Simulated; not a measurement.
All-electron atom: Pm3+ in [Kr] 4d10 4f4 5s2 5p5 6p1 (not the ground configuration). All-electron calculation, scalar-relativistic Kohn-Sham, SCAN, spin-unpolarised, spherical densities, finite nucleus; meta-GGA in the generalised Kohn-Sham scheme; Fermi nuclear charge, rms radius 4.962 fm. Program: a radial shooting solver on a logarithmic mesh with Libxc functionals.

Normalised radial functions P(r) = r R(r), r in bohr:

r,5s,5p,4f
0.002393,0.0787,0.0039,0.0000
0.003217,0.0969,0.0064,0.0000
0.00436,0.1172,0.0108,0.0000
0.005909,0.1373,0.0180,0.0000
0.008009,0.1531,0.0296,0.0000
0.01085,0.1583,0.0478,0.0000
0.01471,0.1437,0.0749,0.0001
0.01994,0.0987,0.1125,0.0003
0.02702,0.0164,0.1587,0.0008
0.03633,-0.0939,0.2026,0.0024
0.04923,-0.2062,0.2247,0.0067
0.06672,-0.2531,0.1887,0.0178
0.09043,-0.1608,0.0635,0.0443
0.1226,0.0805,-0.1370,0.1020
0.1661,0.3271,-0.3057,0.2126
0.2251,0.3193,-0.2719,0.3932
0.3051,-0.0586,0.0387,0.6357
0.4102,-0.4837,0.4046,0.8765
0.5559,-0.4442,0.4457,1.0303
0.7534,0.1828,-0.0128,1.0097
1.021,0.8544,-0.6421,0.8357
1.384,0.9871,-0.9346,0.5820
1.875,0.6380,-0.7514,0.3336
2.542,0.2359,-0.3667,0.1476
3.445,0.0460,-0.1038,0.0463
4.631,0.0047,-0.0170,0.0099
6.276,0.0002,-0.0011,0.0010
8.506,0.0000,0.0000,0.0000
11.53,0.0000,0.0000,0.0000

5s: eigenvalue -76.232 eV, 4 radial nodes at r = 0.0284, 0.112, 0.294, 0.700 bohr, <r> = 1.39 bohr, 90 % of the charge inside 1.99 bohr. 5p: eigenvalue -54.929 eV, 3 radial nodes at r = 0.100, 0.296, 0.749 bohr, <r> = 1.58 bohr, 90 % of the charge inside 2.27 bohr. 4f: eigenvalue -37.782 eV, 0 radial nodes, <r> = 0.917 bohr, 90 % of the charge inside 1.55 bohr.

Empty levels of this run are not shown, since the potential may be unsettled where no density lies.

The calculation behind this needed 0.19 s (wall time) on one thread (processor not recorded).
